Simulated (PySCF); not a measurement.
Structure problem from calculated spectra and properties.

Formula: C2H9NSi2.

- XPS: Si2p3/2 107.0 (×2), C1s 289.4, C1s 291.3, N1s 404.3, Si1s 1846.8 (×2) eV [ΔSCF SCAN, pcX-2 on the ionised atom, pcseg-1 elsewhere, spin-free X2C, 2p3/2 from a spin–orbit splitting computed afterwards within the 2p shell]
- 13C NMR: chemical shifts (computed TMS as zero) by class: 147.5 (1 C), 94.8 (1 C) ppm [GIAO PBE0/pcSseg-1]
- UV, strongest line: among the 8 lowest singlet transitions: S2 at 6.14 eV (202 nm, f = 0.275) [TDDFT wB97X-D/def2-SVPD]
- Rotational structure: rotational constants A, B, C: 3.776, 2.529, 1.570 GHz [GFN2-xTB]
- NMR, other nuclei: isotropic shieldings of nuclei other than C and H, by class: 215 (1 N), 400 (2 Si) ppm [GIAO PBE0/pcSseg-1]
- Polarisability: 85.0 au [wB97X-D/def2-SVPD]
- 1H NMR: chemical shifts (computed TMS as zero) by class: 6.46 (1 H), 4.71 (6 H), 4.49 (1 H), 4.27 (1 H) ppm [GIAO PBE0/pcSseg-1]

The electronic properties come from PySCF, for the isolated species, density fitting. Levels stand in brackets. Geometry: GFN2-xTB; no solvent, vibrations or thermal averaging. Each NMR value is the plain mean over a class of atoms that symmetry, rotation or inversion makes alike.

Q: Give a SMILES that accounts for the data.

A: Numbering: `[CH2:1]=[CH:2][N:3]([SiH3:4])[SiH3:5]`. Its formula, C2H9NSi2, gives 1 degree of unsaturation: 0 rings and 1 π bond in the structure found. 2 carbons fall into 2 classes; from least to most shielded: vinylic carbon bearing nitrogen [C2] (147.5 ppm), terminal =CH2 carbon [C1] (94.8 ppm). Hydrogen classes from least to most shielded: 1 H on a vinylic carbon bearing nitrogen, C2 (6.46 ppm), 6 H on 2 SiH3 silicons, Si4/Si5 (4.71 ppm), 1 H on a terminal =CH2 carbon, C1 (4.49 ppm), 1 H on a terminal =CH2 carbon, C1 (4.27 ppm). The other shieldings belong to: 215 ppm, nitrogen bridging silicon atoms [N3]; 400 ppm, SiH3 silicon [Si4/Si5]. The core levels belong to: Si2p3/2 107.0 eV, SiH3 silicon [Si4/Si5]; C1s 289.4 eV, terminal =CH2 carbon [C1]; C1s 291.3 eV, vinylic carbon bearing nitrogen [C2]; N1s 404.3 eV, nitrogen bridging silicon atoms [N3]; Si1s 1846.8 eV, SiH3 silicon [Si4/Si5]. One atom of each topological class was ionised and stands for its class. The hole state at 291.3 eV has ⟨S²⟩ = 0.85 against 0.75, so that value is less sure. By its constants the optimised geometry is an asymmetric top. Structure: `C=CN([SiH3])[SiH3]`. Computed isomers that give other values at the same levels: `C1C[SiH2]N[SiH2]1` (13C chemical shifts (computed TMS as zero) by class: 7.7 (2 C) ppm); `N[SiH2]/C=C/[SiH3]` (core binding energies: Si2p3/2 106.5, Si2p3/2 106.6, C1s 289.9, C1s 289.9, N1s 404.6, Si1s 1846.2, Si1s 1846.4 eV); `N[SiH2]/C=C\[SiH3]` (13C chemical shifts (computed TMS as zero) by class: 164.3 (1 C), 149.3 (1 C) ppm). The assignments are read from this structure; whether some other isomer fits the data as well wasn't checked.

The values belong to the conformer `[CH2:1]=[CH:2][N:3]([SiH3:4])[SiH3:5]`: C1–C2–N3–Si4 -1°.

Time and hardware: 6 timed runs behind this (inputs of 14 atoms) took 16 s to 2.2 min of wall time each (median 26 s), on one thread of various Arm Neoverse and Intel Xeon processors (where recorded). Of these: PBE0/pcSseg-1 NMR shielding (3 runs), 16 to 29 s each; TDDFT wB97X-D/def2-SVPD, 22 s. The times give a sense of scale, and aren't a controlled comparison. Some hosts were shared, so the times are rough.
